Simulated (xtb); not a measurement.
Someone meant to run GFN2-xTB in xtb on Cl3Ti, doublet, geometry from GFN2-xTB (such geometries of metal compounds can be far from the true shape).

Input for xtb:
```
$ xtb mol.xyz --gfn 2 --chrg 0 --uhf 1 --json

# file mol.xyz
4

Ti   -0,07313286   -0.25894649   -0.17957005
Cl    2.02625162   -0.11980684   -0.40106979
Cl   -0.74536583   -0.82514572    1.74484115
Cl   -1.18624328    1.28005978   -1.11138659
```

What the program printed (banner, timings and long lists left out):

```
   ID    Z sym.   atoms
    1   22 Ti     1
    2   17 Cl     2-4

           -------------------------------------------------
          |                Calculation Setup                |
           -------------------------------------------------

           -------------------------------------------------
          |                 G F N 2 - x T B                 |
           -------------------------------------------------

          ...................................................
          :                      SETUP                      :
          :.................................................:
          :  # basis functions                  40          :
          :  # atomic orbitals                  36          :
          :  # shells                           12          :
          :  # electrons                        25          :
          :  max. iterations                   250          :
          :  Hamiltonian                  GFN2-xTB          :
          :  restarted?                      false          :
          :  GBSA solvation                  false          :
          :  PC potential                    false          :
          :  electronic temp.          300.0000000     K    :
          :  accuracy                    1.0000000          :
          :  -> integral cutoff          0.2500000E+02      :
          :  -> integral neglect         0.1000000E-07      :
          :  -> SCF convergence          0.1000000E-05 Eh   :
          :  -> wf. convergence          0.1000000E-03 e    :
          :  Broyden damping             0.4000000          :
          :  net charge                          0          :
          :  unpaired electrons                  1          :
          ...................................................

 iter      E             dE          RMSdq      gap      omega  full diag
   1    -15.3909478 -0.153909E+02  0.566E+00    0.57       0.0  T
   2    -15.4182835 -0.273357E-01  0.296E+00    0.54       1.0  T
   3    -15.4195669 -0.128348E-02  0.164E+00    0.56       1.0  T
   4    -15.4196537 -0.867484E-04  0.277E-01    0.57       1.0  T
   5    -15.4196652 -0.114659E-04  0.157E-01    0.57       1.0  T
   6    -15.4196765 -0.113084E-04  0.712E-02    0.57       1.0  T
   7    -15.4196802 -0.378572E-05  0.257E-02    0.56       1.9  T
   8    -15.4196805 -0.269925E-06  0.785E-03    0.56       6.4  T
   9    -15.4196805 -0.204155E-07  0.397E-03    0.56      12.6  T
[...]
         :: total energy             -15.386624848301 Eh    ::
[...]
        23                          0.0061887               0.1684
        24                          0.0112419               0.3059
       ...                                ...                  ...
        36                          0.8449866              22.9933
      -------------------------------------------------------------
                  HL-Gap            0.0207596 Eh            0.5649 eV
             Fermi-level           -0.3729500 Eh          -10.1485 eV

     #   Z          covCN         q      C6AA      α(0)
     1  22 Ti       2.281     0.691   209.103    35.405
     2  17 Cl       0.761    -0.213   105.675    15.725
     3  17 Cl       0.760    -0.237   106.464    15.783
     4  17 Cl       0.760    -0.241   106.580    15.792

 Mol. C6AA /au·bohr⁶  :       1999.428128
 Mol. C8AA /au·bohr⁸  :     123379.658416
 Mol. α(0) /au        :         82.705193

Wiberg/Mayer (AO) data.
largest (>0.10) Wiberg bond orders for each atom

 ---------------------------------------------------------------------------
     #   Z sym  total        # sym  WBO       # sym  WBO       # sym  WBO
 ---------------------------------------------------------------------------
     1  22 Ti   3.648 --     2 Cl   1.251     3 Cl   1.202     4 Cl   1.195
     2  17 Cl   1.382 --     1 Ti   1.251
     3  17 Cl   1.334 --     1 Ti   1.202
     4  17 Cl   1.326 --     1 Ti   1.195
 ---------------------------------------------------------------------------

Topologies differ in total number of bonds
Writing topology from bond orders to xtbtopo.mol

molecular dipole:
                 x           y           z       tot (Debye)
 q only:        0.058      -0.502      -0.349
   full:        0.042      -0.576      -0.400       1.784
molecular quadrupole (traceless):
                xx          xy          yy          xz          yz          zz
 q only:       -2.045       1.453       2.412       0.879       3.780      -0.367
  q+dip:       -2.210       1.587       2.671       0.910       4.283      -0.461
   full:       -2.467       1.778       2.931       1.064       4.621      -0.464

           -------------------------------------------------
          | TOTAL ENERGY              -15.386624848301 Eh   |
          | GRADIENT NORM               0.039861972849 Eh/α |
          | HOMO-LUMO GAP               0.564898047428 eV   |
           -------------------------------------------------

normal termination of xtb
```

### Question
Find the mistake and give the fix.

### Answer
A coordinate of atom 1 has a decimal comma. The run ends without an error, but with the wrong result: -15.38662 Eh against -15.38864 Eh for the correct input (1.26 kcal/mol). Signs: gap 0.56 eV in place of 0.60 eV; gradient norm 0.040 Eh/bohr in place of 0.000 Eh/bohr. Mend: use a decimal point.
```diff
-Ti   -0,07313286   -0.25894649   -0.17957005
+Ti    -0.07313286    -0.25894649    -0.17957005
```
